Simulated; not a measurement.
Reactions of `NC(Cl)=[CH][GeH3]`.

Isolated molecules relaxed with PBE0-D4/def2-TZVP; ΔE leaves out vibrations. CBS: MP2 limit from def2 TZ/QZ plus the TZ coupled-cluster correction, frozen cores. This one scheme is used for every species. Double bonds are as drawn, so ΔE can hold a change between cis and trans. For Br, Ge outer-core shells are correlated without core-valence functions, which leaves a few kJ/mol of doubt a bond. Scalar relativity is left out up to krypton. One conformer a species, not always the lowest.

**Question.** Order these by ΔE at CCSD(T)/CBS, lowest first. (An estimate is asked.)
A. `N/C(Cl)=[CH]/[GeH3]` + HBr → `[GeH3][Br]` + `C=C(N)Cl`
B. `N/C(Cl)=[CH]/[GeH3]` + H₂S → `[SH][GeH3]` + `C=C(N)Cl`
C. `N/C(Cl)=[CH]/[GeH3]` + `C=S` → `S=[CH][GeH3]` + `C=C(N)Cl`
D. `N/C(Cl)=[CH]/[GeH3]` + CH₃OH → `C[O][GeH3]` + `C=C(N)Cl`

**Answer.** A (-19.4 kcal/mol), B (-10.8 kcal/mol), D (-5.7 kcal/mol), C (+2.0 kcal/mol).

Largest T1 diagnostic: 0.016, for `C=S`.

Wall-clock times of runs on species here: PBE0-D4/def2-TZVP vibrational analysis (9 runs), 2.9 s to 1.7 min each. They ran on 2 to 4 threads of various AMD EPYC and Arm Neoverse processors (where recorded). Some shared hosts; development build.
